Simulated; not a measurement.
Species: Pa LXXIV. Configuration: [Ar].

Method: scalar-relativistic Kohn-Sham, PBE, spin-polarised, spherical densities, finite nucleus; Fermi nuclear charge, rms radius 5.6995 fm; computed with a radial shooting solver on a logarithmic mesh with Libxc functionals.

Energy parts (eV):
| part | energy |
|---|---|
| total | -564427.30 |
| kinetic | 685751.00 |
| electron-nucleus | -1296251.61 |
| Hartree | 52399.43 |
| exchange-correlation | -6326.12 |

Orbitals (lengths in bohr, moments of r in powers of bohr; <r^-3> diverges for s and p1/2):
| orbital | occ. | eigenvalue (eV) | <r^2> | <r^4> | <r^-3> |
|---|---|---|---|---|---|
| 1s | 2 | -119162.3 | 0.0002700 | 2.075e-07 | - |
| 2s | 2 | -27133.91 | 0.003976 | 0.00002748 | - |
| 2p | 6 | -23674.30 | 0.003511 | 0.00002434 | 46100 |
| 3s | 2 | -10652.32 | 0.02304 | 0.0007828 | - |
| 3p | 6 | -9658.548 | 0.02376 | 0.0008593 | 12950 |
| 3d | 0 | -8944.455 | 0.01882 | 0.0005860 | 1501 |
| 4s | 0 | -5581.070 | 0.08123 | 0.009079 | - |

The highest occupied level is 3p at -9658.5 eV. The electron density at the nucleus is 6.272e+06 e/bohr^3 (large components only). For comparison, the ionisation energy in NIST's Atomic Spectra Database is 9460 eV (theoretical). In exact Kohn-Sham theory the highest level is minus the ionisation energy, but local and semilocal functionals leave it too shallow, through self-interaction and a potential that decays too fast; potentials with the right tail come closer. Summed over all electrons, <r^2> = 0.2182 bohr^2, which gives a Langevin (diamagnetic) susceptibility term of -0.173 x 10^-6 cm^3/mol. The density falls to 0.001 e/bohr^3 at r = 0.47 bohr.

Beside tabulated values, note that scalar-relativistic runs lack spin-orbit coupling.

Time and hardware: the calculation behind this took 0.11 s of wall time on one thread (processor not recorded).
